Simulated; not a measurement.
Relaxation of [F2Si]+ (intended: bonds F1–Si2, Si2–F3; bond F1-Si2 stretched by 0.9 A). Method: PBE-D3(BJ)/def2-TZVP, unrestricted.

Input:
```yaml
crystal:
  periodic: [false, false, false]
  atoms:
    - { symbol: F, position_ang: [-1.8237, -0.6409, 0.0361] }
    - { symbol: Si, position_ang: [0.2327, 0.6979, -0.0047] }
    - { symbol: F, position_ang: [1.591, -0.0569, -0.0314] }
basis:
  gaussian: { orbitals: def2-TZVP }
hamiltonian:
  xc: pbe
  dispersion: d3bj
total_charge: 1
magnetization:
  spin_polarized: true
  initial_magnetization: 1
relax:
  f_tol: 0.004
  max_steps: 150
  escape_saddle: false
```

Output:

```
[...]
integrals: 0.02 GiB planned
564 factors; their error is unknown
mean field: 0.23 GiB planned
mean field evaluation 1: about -13265.9111 eV, gradient 8.9e1 eV
mean field evaluation 2: about -12900.8601 eV, gradient 2.1e2 eV
mean field evaluation 4: about -13230.4735 eV, gradient 1.2e2 eV
mean field evaluation 8: about -13293.7732 eV, gradient 1.8e0 eV
mean field evaluation 16: about -13293.8132 eV, gradient 2.8e-2 eV
mean field evaluation 32: about -13292.8138 eV, gradient 1.3e1 eV
mean field evaluation 64: about -13293.7178 eV, gradient 6.0e-1 eV
mean field -13293.81324779 eV, -488.5386259862 hartree, gradient 8.6e-6 eV, S^2 0.757758; 7 other end points of the search recorded, 0 dependent functions left out
the calculation of the forces begins
reference -13293.81327315 eV, -488.5386269181 hartree; 16, 15 occupied and 83, 84 virtual orbitals, 564 factors
relax step   1: F+E_penalty+E_count = -13293.84305965 eV  Δ(F+E_penalty+E_count) = +0.000e0 eV  max|allowed force component| = 1.363e0 eV/Å  Δτ_max = 0.0000 Å  (257 SCF iters, accepted)
these checks for a lower state are left out or cut short: starts, cluster_reference, orbital_swaps, neighbouring_geometries, increment
integrals: 0.02 GiB planned
564 factors; their error is unknown
mean field: 0.24 GiB planned
mean field -13294.77105291 eV, -488.5738246749 hartree, gradient 1.9e-5 eV, S^2 0.759081; 0 other end points of the search recorded, 0 dependent functions left out
the calculation of the forces begins
reference -13294.77107929 eV, -488.5738256444 hartree; 16, 15 occupied and 83, 84 virtual orbitals, 564 factors
relax step   2: F+E_penalty+E_count = -13294.79817142 eV  Δ(F+E_penalty+E_count) = -9.551e-1 eV  max|allowed force component| = 3.380e0 eV/Å  Δτ_max = 0.1949 Å  (44 SCF iters, accepted)
these checks for a lower state are left out or cut short: starts, cluster_reference, orbital_swaps, neighbouring_geometries, increment
integrals: 0.02 GiB planned
564 factors; their error is unknown
mean field: 0.24 GiB planned
mean field -13296.44069357 eV, -488.6351828374 hartree, gradient 8.3e-6 eV, S^2 0.752777; 0 other end points of the search recorded, 0 dependent functions left out
the calculation of the forces begins
reference -13296.44072032 eV, -488.6351838205 hartree; 16, 15 occupied and 83, 84 virtual orbitals, 564 factors
relax step   3: F+E_penalty+E_count = -13296.46800563 eV  Δ(F+E_penalty+E_count) = -1.670e0 eV  max|allowed force component| = 3.620e0 eV/Å  Δτ_max = 0.1978 Å  (37 SCF iters, accepted)
these checks for a lower state are left out or cut short: starts, cluster_reference, orbital_swaps, neighbouring_geometries, increment
integrals: 0.02 GiB planned
564 factors; their error is unknown
mean field: 0.25 GiB planned
mean field evaluation 96: about -13295.5086 eV, gradient 1.4e1 eV
mean field -13296.38853786 eV, -488.6332661506 hartree, gradient 1.4e-5 eV, S^2 0.751876; 0 other end points of the search recorded, 0 dependent functions left out
the calculation of the forces begins
reference -13296.38856435 eV, -488.6332671239 hartree; 16, 15 occupied and 83, 84 virtual orbitals, 564 factors
relax step   4: F+E_penalty+E_count = -13296.41651314 eV  Δ(F+E_penalty+E_count) = +5.149e-2 eV  max|allowed force component| = 6.665e0 eV/Å  Δτ_max = 0.1951 Å  (36 SCF iters, rejected (line search))
these checks for a lower state are left out or cut short: starts, cluster_reference, orbital_swaps, neighbouring_geometries, increment
integrals: 0.02 GiB planned
564 factors; their error is unknown
mean field: 0.24 GiB planned
mean field -13296.86143035 eV, -488.6506446288 hartree, gradient 2.3e-5 eV, S^2 0.752195; 0 other end points of the search recorded, 0 dependent functions left out
the calculation of the forces begins
reference -13296.86145693 eV, -488.6506456057 hartree; 16, 15 occupied and 83, 84 virtual orbitals, 564 factors
relax step   5: F+E_penalty+E_count = -13296.88911942 eV  Δ(F+E_penalty+E_count) = -4.211e-1 eV  max|allowed force component| = 1.455e0 eV/Å  Δτ_max = 0.0975 Å  (35 SCF iters, accepted)
these checks for a lower state are left out or cut short: starts, cluster_reference, orbital_swaps, neighbouring_geometries, increment
integrals: 0.02 GiB planned
564 factors; their error is unknown
mean field: 0.25 GiB planned
mean field -13296.93005059 eV, -488.6531663764 hartree, gradient 2.7e-5 eV, S^2 0.751996; 0 other end points of the search recorded, 0 dependent functions left out
the calculation of the forces begins
reference -13296.93007701 eV, -488.6531673472 hartree; 16, 15 occupied and 83, 84 virtual orbitals, 564 factors
relax step   6: F+E_penalty+E_count = -13296.95795956 eV  Δ(F+E_penalty+E_count) = -6.884e-2 eV  max|allowed force component| = 5.216e-1 eV/Å  Δτ_max = 0.0570 Å  (29 SCF iters, accepted)
these checks for a lower state are left out or cut short: starts, cluster_reference, orbital_swaps, neighbouring_geometries, increment
integrals: 0.02 GiB planned
564 factors; their error is unknown
mean field: 0.25 GiB planned
mean field evaluation 128: about -13296.9402 eV, gradient 1.4e-5 eV
mean field -13296.94024597 eV, -488.6535410494 hartree, gradient 1.4e-5 eV, S^2 0.751909; 0 other end points of the search recorded, 0 dependent functions left out
the calculation of the forces begins
reference -13296.94027224 eV, -488.6535420150 hartree; 16, 15 occupied and 83, 84 virtual orbitals, 564 factors
relax step   7: F+E_penalty+E_count = -13296.96826997 eV  Δ(F+E_penalty+E_count) = -1.031e-2 eV  max|allowed force component| = 8.772e-3 eV/Å  Δτ_max = 0.0324 Å  (29 SCF iters, accepted)
these checks for a lower state are left out or cut short: starts, cluster_reference, orbital_swaps, neighbouring_geometries, increment
integrals: 0.02 GiB planned
564 factors; their error is unknown
mean field: 0.25 GiB planned
mean field -13296.94025130 eV, -488.6535412455 hartree, gradient 5.8e-5 eV, S^2 0.751908; 0 other end points of the search recorded, 0 dependent functions left out
the calculation of the forces begins
reference -13296.94027757 eV, -488.6535422108 hartree; 16, 15 occupied and 83, 84 virtual orbitals, 564 factors
relax step   8: F+E_penalty+E_count = -13296.96827806 eV  Δ(F+E_penalty+E_count) = -8.083e-6 eV  max|allowed force component| = 7.544e-4 eV/Å  Δτ_max = 0.0009 Å  (20 SCF iters, accepted)
integrals: 0.02 GiB planned
564 factors; their error is unknown
mean field: 0.25 GiB planned
mean field -13296.94025130 eV, -488.6535412455 hartree, gradient 5.8e-5 eV, S^2 0.751908; 1 other end points of the search recorded, 0 dependent functions left out
the calculation of the forces begins
reference -13296.94027757 eV, -488.6535422108 hartree; 16, 15 occupied and 83, 84 virtual orbitals, 564 factors
Total energy: -13296.96830433 eV, -488.6545721752 hartree
Atom 0 at    -1.306880    -0.426186     0.025865 Å, force     0.000059    -0.000333    -0.000001 eV/Å
Atom 1 at    -0.065235     0.508872     0.001210 Å, force    -0.000292     0.000754     0.000006 eV/Å
Atom 2 at     1.372116    -0.082587    -0.027075 Å, force     0.000233    -0.000421    -0.000005 eV/Å
Dipole moment:    -0.070832     0.552511     0.001314 e Å
```

Vibrations at the relaxed geometry, end of the output:

```
the calculation of the forces begins
reference -13296.94016181 eV, -488.6535379567 hartree; 16, 15 occupied and 83, 84 virtual orbitals, 564 factors
these checks for a lower state are left out or cut short: stability, starts, cluster_reference, orbital_swaps, neighbouring_geometries, increment
integrals: 0.02 GiB planned
564 factors; their error is unknown
mean field: 0.25 GiB planned
mean field -13296.94013977 eV, -488.6535371469 hartree, gradient 9.0e-7 eV, S^2 0.751910; 0 other end points of the search recorded, 0 dependent functions left out
the calculation of the forces begins
reference -13296.94016637 eV, -488.6535381242 hartree; 16, 15 occupied and 83, 84 virtual orbitals, 564 factors
Total energy: -13296.96827730 eV, -488.6545711820 hartree
Atom 0 at    -1.306880    -0.426185     0.025865 Å, force    -0.000181    -0.000518     0.000004 eV/Å
Atom 1 at    -0.065235     0.508872     0.001210 Å, force    -0.000125     0.000974     0.000002 eV/Å
Atom 2 at     1.372116    -0.082587    -0.027075 Å, force     0.000306    -0.000456    -0.000006 eV/Å
Dipole moment:    -0.070837     0.552510     0.001314 e Å
Vibrations: 270.58 880.35 1067.63 cm⁻¹, zero-point energy 0.137534 eV
```

Outcome: the intended bonds are there; minimum. <S²> = 0.75. Bonds are judged by distance (1.2 times the sum of covalent radii, 1.32 for bridging hydrogen, 1.5 where pieces are held stiffly; atoms across a flat four-ring of two O, N, S or halogen bridges, and doubly bridged s-block atoms, are not joined).
